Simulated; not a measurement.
Compare A (`F[SiH2]C(F)Cl`) with its isomer B (`FC(F)([SiH3])Cl`).

Calculated with an electronic-structure code (gas phase, PBE0-D4/def2-TZVP geometries, no zero-point term in ΔE). CCSD(T)/CBS is the MP2 limit (def2-TZVPP, def2-QZVPP) plus CCSD(T) − MP2 in def2-TZVPP, frozen cores. Functionals use def2-TZVPP. B3LYP here is the variant with VWN-RPA as its local correlation; programs differ in this. One conformer a species, not always the lowest.

Which is lower in electronic energy at CCSD(T)/CBS, and by how much? (Estimate.)

The calculation gave: A, by 44.3 kcal/mol.

Give E(B) − E(A) in kcal/mol with B3LYP-D4, B3LYP, ωB97M-V, PBE0-D4, MP2/def2-TZVPP, CCSD/def2-TZVPP, r2SCAN-D4. (Estimate.)

The calculation gave: B3LYP-D4 42.2, B3LYP 42.4, ωB97M-V 41.7, PBE0-D4 40.5, MP2/def2-TZVPP 45.2, CCSD/def2-TZVPP 43.9, r2SCAN-D4 40.6. None reverses the order clearly.

Largest T1 diagnostic: 0.012.

From PBE to PBE0 (25 % exact exchange), in def2-TZVPP and without D4, E(B) − E(A) moves by +1.9 kcal/mol.

Wall-clock times of runs on species here (8 atoms): PBE0-D4/def2-TZVPP single point (2 runs), 2.5 s each; CCSD(T)/def2-TZVPP single point (2 runs), 94 to 96 s each. They ran on 4 threads of Arm Neoverse V1. The hosts were shared, so the times are rough. The program was a development build.
